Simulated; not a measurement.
Reactions of C3H8O2 (`OCCCO`).

Program: an electronic-structure code. Geometries: PBE0-D4/def2-TZVP. ΔE: electronic, gas phase. CCSD(T)/CBS adds triple-zeta CCSD(T) − MP2 to the extrapolated MP2 energy (def2 sets, frozen cores). This one scheme is used for every species. Functionals use def2-TZVPP. Each species was taken in one conformer, which may not be the lowest.

```tsv
reaction	PBE-D4 (eV)	CCSD(T)/CBS(def2) (eV)
`OCCCO` → `COCOC`	0.47	0.56
`OCCCO` + H₂ → `CCO` + CH₃OH	-0.51	-0.51
`OCCCO` + `BC` → `CBCO` + `CCO`	-0.48	-0.38
`OCCCO` + `CCCCCCCCC` → `CCCCCCCCCCO` + `CCO`	-0.08	-0.09
`OCCCO` + `OC(F)F` → `OCC(O)(F)F` + `CCO`	-0.21	-0.22
`OCCCO` → `COCCO`	0.28	0.32
`OCCCO` + H₂ → `CCCO` + H₂O	-1.05	-1.14
`OCCCO` + `BS` → `BSCO` + `CCO`	-0.08	0.02
`OCCCO` + HCl → `OCCCCl` + H₂O	-0.29	-0.34
`OCCCO` + `O[SiH3]` → `OCCO[SiH3]` + CH₃OH	0.44	0.48
```

Largest T1 diagnostic: 0.015, for `BS`.

Wall-clock times of runs on species here: CCSD(T)/def2-TZVPP single point (20 runs), 0.1 s to 4.6 min each. They ran on 2 to 10 threads of various AMD EPYC and Arm Neoverse processors (where recorded), plus one NVIDIA H100 GPU for 3 of the runs. Some shared hosts and GPUs; development build.
